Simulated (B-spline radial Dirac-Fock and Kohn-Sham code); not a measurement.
# Satellites and hypersatellites of the K lines of Es⁷⁹⁺

System: Es⁷⁹⁺ in the configuration 1s2 2s2 2p6 3s2 3p6 3d2.

These are calculated numbers from a radial atomic solver; the model is Dirac-Fock ΔSCF + Breit + QED. Each two-hole energy is an average over J within one jj subconfiguration, not an observable level; in light atoms, where LS coupling holds, the j-resolved values are not observed lines, and for a K spectator the Kα1 hypersatellite is nearly forbidden. Correlation energy is missing from these numbers.

Lines without a spectator: Kα2 (K-L2) 112684.8 eV, Kα1 (K-L3) 118244.8 eV, Kβ3 (K-M2) 132757.7 eV, Kβ1 (K-M3) 134225.6 eV. Shifts in eV with one spectator hole (a dash: not computed, or left out as unreliable):

```
spectator hole      Kα2      Kα1      Kβ3      Kβ1
        K (1s)  +1610.8  +1855.9  +2136.5  +2201.6
    L2 (2p1/2)   +244.4   +367.9        –   +618.0
    L3 (2p3/2)   +122.8   +159.8   +356.5        –
    M2 (3p1/2)        –    +75.8   +128.1   +153.3
    M3 (3p3/2)   +27.21        –    +88.3    +96.1
```
